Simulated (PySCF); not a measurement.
Si(AsH2)2(H)2 (As2H6Si), SMILES [AsH2][SiH2][AsH2]. Heavy atoms are numbered as in [SiH2:1]([AsH2:2])[AsH2:3]. Hydrogens are named by the atom that carries them.

Geometry: ωB97X-D3(BJ)/def2-SVP. This is a generated structure with no PubChem entry under its InChIKey; it may be hypothetical.

These are PBE/def2-TZVP in PySCF values and carry that method's errors.

Atomic charges (e), one atom of each kind:

| atom | Löwdin | meta-Löwdin |
|---|---|---|
| Si1 (SiH2) | … | 0.27 |
| As2 (AsH2) | … | -0.10 |
| H on Si1 | … | -0.06 |
| H on As2 | … | 0.01 |

**Question.** Complete the blanks. (Estimate from the structure and the level; the computed values follow.)

**Answer.** 
- Si1 (SiH2), Löwdin: -0.19
- As2 (AsH2), Löwdin: 0.13
- H on Si1, Löwdin: -0.03
- H on As2, Löwdin: -0.01

Computed Mayer and Wiberg (Löwdin basis) orders of the bonds:
```
bond     Mayer  Wiberg
-------  -----  ------
Si1–As2   1.06    1.40
Si1–As3   1.06    1.40
```
